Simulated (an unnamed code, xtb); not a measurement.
One start relaxed at several levels (xtb for GFN2-xTB, else the unnamed code in def2-TZVP; the unnamed code runs unrestricted): C2H7Si (intended: SMILES [CH2][SiH2]C), torsions set: C1-Si2-C3-H8 = 0 deg, H4-C1-Si2-C3 = 0 deg.

```xyz
10

C     -1.4003     0.9839     0.0148
Si    -0.3591    -0.4749     0.4523
C      1.3303    -0.3111    -0.4081
H     -1.0535     1.7704    -0.6290
H     -2.4025     1.1164     0.3793
H     -0.1322    -0.5418     1.9075
H     -1.0307    -1.7145     0.0360
H      1.3852     0.6004    -0.9984
H      1.5224    -1.1501    -1.0726
H      2.1405    -0.2786     0.3181
```
Charge 0, spin multiplicity 2.

Saddle points are followed down their imaginary modes. Bonds are judged by distance (1.2 times the sum of covalent radii, 1.32 for bridging hydrogen, 1.5 where pieces are held stiffly; atoms across a flat four-ring of two O, N, S or halogen bridges, and doubly bridged s-block atoms, are not joined).

The multiplicity alone is fixed; the levels may sit in different spatial states.

```
level            first stationary point  lowering from it (kcal/mol)  final structure  point group  C–Si bonds (Å)   C–H bonds (Å)  Si–H bonds (Å)  lowest mode (cm⁻¹)  rough cost (core-s, shared machine)
--------  -----------------------------  ---------------------------  ---------------  -----------  --------------  --------------  --------------  ------------------  -----------------------------------
GFN2-xTB  first-order saddle, 124i cm⁻¹                          0.8       same bonds           C1  1.846 to 1.897  1.076 to 1.086  1.473 to 1.474                  50                                    -
PBE                             minimum                          0.0       same bonds           C1  1.849 to 1.882  1.093 to 1.100  1.502 to 1.505                  29                                  200
PBE0                            minimum                          0.0       same bonds           C1               ?               ?               ?                  24                                  300
```

**Question.** Estimate the withheld PBE0 entries.

**Answer.** 
- PBE0, C–Si bonds (Å): 1.843 to 1.870
- PBE0, C–H bonds (Å): 1.086 to 1.093
- PBE0, Si–H bonds (Å): 1.492 to 1.494

GFN2-xTB: This xTB method has no spin polarisation; the multiplicity only sets the occupations.
PBE, PBE0: At the end point <S²> = 0.75.
